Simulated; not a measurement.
Input:

Input:
```yaml
crystal:
  periodic: [false, false, false]
  atoms:
    - {symbol: La, position_ang: [-0.00000000, -0.00000000, -0.23123364]}
    - {symbol: O, position_ang: [0.00000000, 0.00000000, 1.64753969]}
basis:
  gaussian:
    orbitals: def2-TZVPP
hamiltonian:
  xc: pbe
total_charge: 1
magnetization: {spin_polarized: false}
correlation: {method: rpa, electrons: outside_noble_gas}
```

Which total energy does the run end on?

-106.28234 Eh (RPA@PBE/def2-TZVPP). The basis has 87 functions.
